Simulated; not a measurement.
Consider the formal exchange of groups at the Sn–C bond: `N[C](=O)[SnH3]` + `CC[SiH2]C` → `CC[SiH2][SnH3]` + `CC(N)=O`.

Gas-phase electronic energies from the program, PBE0-D4/def2-TZVP geometries. CCSD(T)/CBS adds triple-zeta CCSD(T) − MP2 to the extrapolated MP2 energy (def2 sets, frozen cores). Functionals use def2-TZVPP. B3LYP here is the variant with VWN-RPA as its local correlation; programs differ in this. def2 core potentials past Kr. For Sn outer-core shells are correlated without core-valence functions, which leaves a few kJ/mol of doubt a bond. One conformer a species, not always the lowest.

```csv
level,ΔE (kJ/mol)
PBE0-D4,-41.9
B3LYP-D4,-32.5
PBE,-34.0
MP2/def2-TZVPP,-32.3
SCS-MP2/def2-TZVPP,-31.5
CCSD/def2-TZVPP,-36.6
HF/def2-QZVPP,-44.1
CCSD/CBS(def2),-38.9
```

**Question.** What does CCSD(T)/CBS give? (An estimate is asked.)

**Answer.** The calculation gave: -36.0 kJ/mol. The listed levels differ from it by -5.9, 3.5, 2.0, 3.7, 4.5, -0.6, -8.1, -2.9 kJ/mol.

Largest T1 diagnostic among the species: 0.016.

In def2-TZVPP, CCSD(T) changes the Hartree–Fock value by +10.9 kJ/mol (the triples alone add +3.0 kJ/mol) and MP2 changes it by +12.2 kJ/mol. From PBE to PBE0 (25 % exact exchange), in def2-TZVPP and without D4, ΔE moves by −7.3 kJ/mol.

CCSD(T)/CBS has its own doubt, a few kJ/mol and more with outer-core shells, so smaller differences from it don't rank the levels.

Wall-clock times of runs on species here (9 to 14 atoms): PBE0-D4/def2-TZVPP single point (4 runs), 1.5 to 2.6 s each on 2 to 4 threads, plus one NVIDIA H100 GPU for one of the runs; PBE0-D4/def2-TZVP vibrational analysis (2 runs), 54 s to 1.9 min each on 4 threads. They ran on various AMD EPYC, Arm Neoverse and Intel Xeon processors. The hosts and some GPUs were shared, so the times are rough. The program was a development build.
